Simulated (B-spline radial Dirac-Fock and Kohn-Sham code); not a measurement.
# Characteristic X-ray lines: Rf⁶³⁺

System: rutherfordium as Rf⁶³⁺, configuration [Kr] 4d5 (predicted ground configuration).

Input of the calculation (task.json; shells as n, l, electrons):

```json
{"items": [{
  "Z": 104,
  "q": 63,
  "cfg": [[1, 0, 2], [2, 0, 2], [2, 1, 6], [3, 0, 2], [3, 1, 6], [3, 2, 10], [4, 0, 2], [4, 1, 6], [4, 2, 5]],
  "A": 267,
  "rrms": 5.9532,
  "do": ["binding"]
}]}
```

Run with: `python xray_run.py task.json out`

Level of theory: relaxed Dirac-Fock hole states (ΔSCF) with Breit and QED corrections and a finite nucleus; a radial atomic solver. A line energy is the difference of two single-hole energies; the list is a selection of electric-dipole transitions between resolved j subshells. Correlation energy is missing from these numbers.

| line | energy (eV) | wavelength (Å) |
| --- | --- | --- |
| K-N3 | 155886.6 | 0.079535 |
| K-N2 | 155304.4 | 0.079833 |
| K-M3 | 150944.2 | 0.082139 |
| K-M2 | 149193.8 | 0.083103 |
| K-L3 | 133946.4 | 0.092563 |
| K-L2 | 126837.3 | 0.097751 |
| L1-N3 | 30048.1 | 0.41262 |
| L1-N2 | 29465.9 | 0.42077 |
| L2-N1 | 28255.0 | 0.43881 |
| L1-M3 | 25105.7 | 0.49385 |
| L2-M4 | 24770.9 | 0.50052 |
| L1-M2 | 23355.3 | 0.53086 |
